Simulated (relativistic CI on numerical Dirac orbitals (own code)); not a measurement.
Calculated at this level of theory: Dirac-Coulomb-Breit CI, separate exchange-only KLI orbitals for each configuration, a model potential for QED, unscaled Slater integrals (own radial code, finite nucleus).

Configurations in the expansion (outside the closed core [Ar] 3d10): 4s2.4p6.4d10.4f3, 4s2.4p6.4d9.4f4, 4s2.4p5.4d10.4f4, 4s2.4p6.4d10.4f2.5s, 4s2.4p6.4d10.4f2.5p, 4s2.4p4.4d10.4f5, 4s2.4p6.4d10.4f.5s2, 4s.4p6.4d10.4f4, 4s2.4p6.4d9.4f3.5s, 4s2.4p6.4d10.4f.5s.5p, 4s2.4p6.4d10.4f2.5d, 4s2.4p6.4d9.4f2.5s2, 4s2.4p6.4d10.4f.5s.5d, 4s2.4p6.4d9.4f3.5p, 4s2.4p6.4d10.4f.5p2, 4s2.4p6.4d10.4f2.5f, 4p6.4d10.4f5, 4s2.4p6.4d10.4f2.5g, 4s2.4p6.4d10.4f.5p.5d, 4s2.4p6.4d10.4f2.6s, 4s2.4p5.4d10.4f3.5s, 4s2.4p5.4d10.4f2.5s2, 4s2.4p6.4d10.4f.5d2, 4s2.4p6.4d10.4f2.6p, 4s2.4p6.4d10.4f2.6d, 4s2.4p6.4d10.4f2.6g, 4s.4p6.4d10.4f2.5s2, 4s2.4p6.4d10.4f2.7s, 4p6.4d10.4f4.5s. Levels of other configurations are missing.

At this charge energies of transitions that change n are usually good to better than 1 %, and those within a shell (Δn = 0) to a few per cent.

Outline of the computed level scheme of Sg LVIII. Lowest level of each configuration: 4s2.4p6.4d10.4f3 4I°_9/2 at 0.000 eV; 4s2.4p6.4d9.4f4 4H_9/2 at 370.893 eV.

Some strong electric-dipole decays among the lowest 45 levels: 4s2.4p6.4d9.4f4 4H_9/2 → 4s2.4p6.4d10.4f3 4I°_9/2 (6.0e+09 s⁻¹).

LS names give the leading component of a level, which can be under half, so a name can repeat, a term be missing and a line seem to break the LS rules.

The calculation behind this took 11 s (wall time) on one thread (processor not recorded).
